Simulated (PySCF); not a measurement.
A PySCF script (with the pyscf-properties extension) for the NMR shieldings of SMILES C[C@@H]1[SiH2][SiH2]N1[BH2-][NH3+], C2H13BN2Si2, on a GFN2-xTB geometry:

```python
import basis_set_exchange as bse
import numpy as np
from pyscf import gto, dft
from pyscf.prop import nmr

atoms = """
C    -0.976760    1.367317   -0.833991
C    -0.792917   -0.145556   -0.908977
Si   -2.231264   -1.177356   -0.133363
Si   -0.357099   -1.730525    1.095037
N     0.300725   -0.630969   -0.050651
B     1.706368   -0.216953   -0.254407
N     1.922694    1.122958    0.804440
H    -1.840527    1.663501   -1.426358
H    -0.104071    1.889770   -1.227595
H    -1.148289    1.677909    0.197071
H    -0.572795   -0.400249   -1.953860
H    -2.883530   -2.056980   -1.112042
H    -3.302387   -0.302730    0.374883
H    -0.200205   -1.255732    2.497321
H     0.202906   -3.090838    1.085563
H     1.944237    0.220349   -1.336195
H     2.495293   -1.010136    0.156048
H     1.266682    1.842693    0.523915
H     1.688983    0.783460    1.729408
H     2.876808    1.460743    0.770716
"""
names = dict.fromkeys(["C", "Si", "N", "B", "H"], "pcSseg-1")
basis = {el: gto.basis.parse(bse.get_basis(n, elements=[el], fmt="nwchem")) for el, n in names.items()}
mol = gto.M(atom=atoms, basis=basis, charge=0, verbose=0)
mf = dft.RKS(mol, xc="PBE0")
mf.grids.level = 2
mf.grids.alignment = dft.numint.BLKSIZE   # the property module wants whole blocks of grid points
mf.conv_tol = 1e-9
mf.kernel()

calc = nmr.RKS(mf)   # GIAO
C = mf.mo_coeff
Co = C[:, mf.mo_occ > 0]
resp = mf.gen_response(singlet=True, hermi=2)
def vind(x):   # induced exchange potential for any number of trial vectors
    d = np.einsum("pi,xij,qj->xpq", C, 2 * x.reshape(-1, C.shape[1], Co.shape[1]), Co, optimize=True)
    return np.einsum("xpq,pi,qj->xij", resp(d - d.transpose(0, 2, 1)), C, Co, optimize=True).ravel()
mo1, _ = nmr.rhf.solve_mo1(calc, with_cphf=vind)
sigma = calc.kernel(mo1)
for i, s in enumerate(sigma):   # ppm
    w = np.linalg.eigvalsh((s + s.T) / 2)
    print("%2d %-2s iso %8.1f  s11 %8.1f  s22 %8.1f  s33 %8.1f" % (i, mol.atom_pure_symbol(i), w.mean(), *w))
```

Question: What are the results?

Answer: 
```
 0 C  iso    157.5  s11    139.7  s22    151.8  s33    181.0
 1 C  iso    132.7  s11    108.1  s22    117.2  s33    172.7
 2 Si iso    401.7  s11    352.0  s22    378.0  s33    475.0
 3 Si iso    392.6  s11    334.4  s22    358.5  s33    484.8
 4 N  iso    199.2  s11    159.8  s22    194.1  s33    243.6
 5 B  iso    109.4  s11     93.4  s22    112.4  s33    122.5
 6 N  iso    214.2  s11    196.9  s22    211.7  s33    234.1
 7 H  iso     30.3  s11     25.9  s22     27.9  s33     37.3
 8 H  iso     30.1  s11     26.7  s22     28.8  s33     34.7
 9 H  iso     30.8  s11     28.6  s22     29.9  s33     33.9
10 H  iso     28.1  s11     24.6  s22     27.1  s33     32.5
11 H  iso     27.1  s11     24.1  s22     25.1  s33     32.1
12 H  iso     27.6  s11     24.4  s22     26.4  s33     31.9
13 H  iso     25.9  s11     22.0  s22     24.1  s33     31.5
14 H  iso     26.1  s11     23.1  s22     23.7  s33     31.6
15 H  iso     28.9  s11     25.5  s22     29.2  s33     31.9
16 H  iso     28.8  s11     25.0  s22     29.5  s33     32.0
17 H  iso     29.3  s11     23.0  s22     27.6  s33     37.2
18 H  iso     29.1  s11     23.5  s22     27.0  s33     36.7
19 H  iso     29.5  s11     23.6  s22     24.3  s33     40.6
```

These numbers come from an equivalent density-fitted implementation of the same equations, which agrees with the script to about 0.01 ppm for H and up to a few tenths of a ppm for heavy atoms, so last digits may differ.

Size and cost of the density-fitted run: 198 basis functions, 73 s wall time on 1 thread of an Arm Neoverse N1, shared host; peak memory 0.83 GiB.
